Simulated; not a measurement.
Ideal-gas functions of AlBr2HO, SMILES `[OH][Al]([Br])[Br]` at 600 K and 1 bar, from a frequency run at PBE0-D4/def2-TZVP.

Molar mass 203.8 g/mol, point group Cs (symmetry number 1), electronic degeneracy 1, moments of inertia 138.978, 600.938, 739.916 u Å². Harmonic wavenumbers (cm⁻¹, unscaled): 101, 169, 208, 313, 355, 496, 652, 901, 3952.

Use S(trans) = R[1.5 ln M + 2.5 ln T − 1.1517]; rotational temperatures θ = 24.2544 K / I; S(rot) = R[ln(√π/σ · √(T³/θAθBθC)) + 1.5]; for each mode x = 1.438777 ν̃/T, S = R[x/(eˣ − 1) − ln(1 − e⁻ˣ)] and H = RT x/(eˣ − 1); 1 cm⁻¹ = 0.0119627 kJ/mol; R = 8.31446 J/(mol·K).

Task: By hand: the entropy, in J/(mol·K).

Result: Translation 189.7. Rotation: θ = 0.1745, 0.0404, 0.0328 K, giving 131.8. Vibration, mode by mode: 20.12, 15.88, 14.18, 10.89, 9.90, 7.35, 5.40, 3.36, 0.01, in all 87.1. Electronic 0.0. Sum 408.6 J/(mol·K).

Task: By hand: H − E and G − E in kJ/mol, counted from the electronic energy.

Result: Zero-point energy ½ × 7147 × 0.0119627 = 42.7; thermal vibration 24.9; translation, rotation and pV give 4 RT = 20.0. H − E = 87.6 kJ/mol, and G − E = 87.6 − 600 × 408.6/1000 = -157.6 kJ/mol.

Vibration gives 21 % of the entropy, 20.1 J/(mol·K) of it from the mode under 150 cm⁻¹: soft modes count most, and the harmonic formula is weakest for them. The sum counts one conformer and one mirror image; others add a mixing term.

Wall-clock times of runs on this molecule (5 atoms): PBE0-D4/def2-TZVP relaxation, 72 s; PBE0-D4/def2-TZVP vibrational analysis, 76 s. They ran on 4 threads of Arm Neoverse V2. The hosts were shared, and the program was a development build.
